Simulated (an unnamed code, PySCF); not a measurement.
System: C₄H₇O, net charge 0, doublet state. SMILES: [CH2]C(C)C=O
Geometry: optimised at B3LYP-D3(BJ)/def2-TZVP (unnamed code).

Dipole moments at this geometry, in debye (magnitudes).

```
level                program  dipole (D)
-------------------  -------  ----------
HF/def2-TZVPD          PySCF        3.24
SVWN5/def2-TZVPD     unnamed        2.93
BLYP/def2-TZVPD      unnamed        2.84
B3LYP/def2-TZVPD     unnamed        2.93
PBE0/def2-TZVPD      unnamed        2.93
BHLYP/def2-TZVPD     unnamed        3.07
r2SCAN0/def2-TZVPD   unnamed        2.98
M06-2X/def2-TZVPD      PySCF        2.96
wB97X-V/def2-TZVPD   unnamed        2.97
CCSD(T)/aug-cc-pVDZ  unnamed        2.77
```
